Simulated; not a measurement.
Calculated with an electronic-structure code (gas phase, PBE0-D4/def2-TZVP geometries, no zero-point term in ΔE). CCSD(T)/CBS adds triple-zeta CCSD(T) − MP2 to the extrapolated MP2 energy (def2 sets, frozen cores). This one scheme is used for every species. DFT in def2-TZVPP. Each species was taken in one conformer, which may not be the lowest.

Consider the silylene formation by 1,1-elimination: `[SiH3]CO[SiH3]` → `CO[SiH3]` + `[SiH2]`.

| level | ΔE (kJ/mol) |
| --- | --- |
| CAM-B3LYP | 215.5 |
| MP2/CBS(def2) | 236.9 |

Problem. What does CCSD(T)/CBS give? (Estimate.)

Solution. The program gave: +218.4 kJ/mol. The listed levels differ from it by -2.9, 18.5 kJ/mol.

Problem. What do rigid-rotor, harmonic-oscillator terms from PBE0-D4/def2-TZVP frequencies (298.15 K, 1 bar) make of the CCSD(T)/CBS value? (An estimate is asked.)

Solution. The calculation gave: ΔZPE = -7.8 kJ/mol, ΔH = +215.1 kJ/mol, ΔS = 152 J/(mol·K), ΔG = +169.8 kJ/mol. Modes under 50 cm⁻¹ make the entropy rough.

Largest T1 diagnostic among the species: 0.014.

From BLYP to BHLYP (50 % exact exchange), in def2-TZVPP and without D4, ΔE moves by +21.7 kJ/mol. The D4 term adds +12.6 kJ/mol with B3LYP and +6.9 kJ/mol with PBE0; it sums over pairs of atoms, weighted by their polarisabilities, and B3LYP, whose exchange is more repulsive, gets the larger term.

CCSD(T)/CBS has its own doubt, a few kJ/mol and more with outer-core shells, so smaller differences from it don't rank the levels.

B3LYP here is the variant with VWN-RPA as its local correlation; programs differ in this.

Wall times of runs on species here (3 to 12 atoms): PBE0-D4/def2-TZVPP single point (3 runs), 0.25 to 2.6 s each; PBE0-D4/def2-TZVP relaxation (3 runs), 1.3 to 16 s each; CCSD(T)/def2-TZVPP single point (3 runs), 0.35 s to 1.7 min each; PBE0-D4/def2-TZVP vibrational analysis (3 runs), 0.9 s to 1.8 min each. They ran on 2 to 4 threads of Arm Neoverse V2 (where recorded). Some hosts were shared, so the times are rough. The program was a development build.
